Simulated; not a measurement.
Computed with an electronic-structure code on PBE0-D4/def2-TZVP structures; ΔE is electronic, products minus reactants. CBS: MP2 limit from def2 TZ/QZ plus the TZ coupled-cluster correction, frozen cores. Functionals use def2-TZVPP. B3LYP here is the variant with VWN-RPA as its local correlation; programs differ in this. Elements past krypton have def2 core potentials. For In outer-core shells are correlated without core-valence functions, which leaves a few kJ/mol of doubt a bond. One conformer a species, not always the lowest.

`[CH3][In]([CH3])[F]` + `CC(N)[SiH2]N` → `[CH3][In]([CH3])[NH2]` + `CC(F)[SiH2]N`  (redistribution)

(1) Is it downhill or uphill in electronic energy at CCSD(T)/CBS, and by how much? (Estimate.)

(2) What do these levels give: PBE-D4, r2SCAN-D4, PBE0-D4, ωB97M-V, B2PLYP, PBE, PBE0, B3LYP, HF/def2-TZVPP, SCS-MP2/def2-TZVPP, CCSD(T)/def2-TZVPP, HF/def2-QZVPP? (Best estimate.)

Largest T1 diagnostic among the species: 0.014.

Answers

(1) The program gave: Uphill: ΔE = +19.8 kcal/mol.

(2) Computed: PBE-D4 20.3, r2SCAN-D4 20.2, PBE0-D4 20.2, ωB97M-V 19.4, B2PLYP 19.5, PBE 19.8, PBE0 19.8, B3LYP 19.0, HF/def2-TZVPP 18.4, SCS-MP2/def2-TZVPP 19.8, CCSD(T)/def2-TZVPP 19.2, HF/def2-QZVPP 18.6 kcal/mol.

The D4 term adds +0.8 kcal/mol with B3LYP and +0.4 kcal/mol with PBE0; it sums over pairs of atoms, weighted by their polarisabilities, and B3LYP, whose exchange is more repulsive, gets the larger term. In def2-TZVPP, CCSD(T) changes the Hartree–Fock value by +0.8 kcal/mol (the triples alone add +0.1 kcal/mol) and MP2 changes it by +2.1 kcal/mol.

Wall times of runs on species here (10 to 15 atoms): PBE-D4/def2-TZVPP single point (4 runs), 1.9 to 3 s each; r2SCAN-D4/def2-TZVPP single point (4 runs), 3.5 to 6 s each; B97M-V/def2-TZVPP single point (2 runs), 7 to 9 s each; MP2/def2-QZVPP single point (4 runs), 13 to 31 s each; PBE0-D4/def2-TZVP relaxation (4 runs), 36 to 67 s each; CCSD(T)/def2-TZVPP single point (4 runs), 2.2 to 12 min each. They ran on 4 threads of Arm Neoverse V1 or Arm Neoverse V2. The hosts were shared, and the program was a development build.
